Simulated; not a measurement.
Reaction (substitution at a C–Si bond): `C[Si]([AlH2])([SiH3])Cl` + `[NH2][SnH2][OH]` → `C[O][SnH2][NH2]` + `[AlH2][SiH]([SiH3])Cl`

Computed with an electronic-structure code on PBE0-D4/def2-TZVP structures; ΔE is electronic, products minus reactants. CCSD(T)/CBS adds triple-zeta CCSD(T) − MP2 to the extrapolated MP2 energy (def2 sets, frozen cores). DFT in def2-TZVPP. def2 core potentials past Kr. For Sn outer-core shells are correlated without core-valence functions, which leaves a few kJ/mol of doubt a bond. Each species was taken in one conformer, which may not be the lowest.

Problem. Is it downhill or uphill in electronic energy at CCSD(T)/CBS, and by how much? (Best estimate.)

Solution. Computed: Uphill: ΔE = +23.1 kcal/mol.

Problem. What do these levels give: ωB97X-V, ωB97M-V, B2PLYP, r2SCAN, CCSD/def2-TZVPP, CCSD/CBS(def2)? (Best estimate.)

Solution. The calculation gave: ωB97X-V 21.6, ωB97M-V 23.1, B2PLYP 22.0, r2SCAN 22.9, CCSD/def2-TZVPP 22.0, CCSD/CBS(def2) 22.6 kcal/mol.

Largest T1 diagnostic among the species: 0.013.

The D4 term adds +0.9 kcal/mol with B3LYP and +0.5 kcal/mol with PBE0; it sums over pairs of atoms, weighted by their polarisabilities, and B3LYP, whose exchange is more repulsive, gets the larger term. In def2-TZVPP, CCSD(T) changes the Hartree–Fock value by +3.4 kcal/mol (the triples alone add +0.4 kcal/mol) and MP2 changes it by +5.4 kcal/mol.

B3LYP here is the variant with VWN-RPA as its local correlation; programs differ in this.

Wall times of runs on species here (8 to 13 atoms): PBE0-D4/def2-TZVPP single point (4 runs), 2.4 to 6.5 s each; wB97X-V/def2-TZVPP single point (4 runs), 7 to 17 s each; PBE0-D4/def2-TZVP relaxation (4 runs), 25 s to 5.1 min each; CCSD(T)/def2-TZVPP single point (4 runs), 75 s to 15 min each. They ran on 2 to 4 threads of Arm Neoverse V1 or Arm Neoverse V2. The hosts were shared, and the program was a development build.
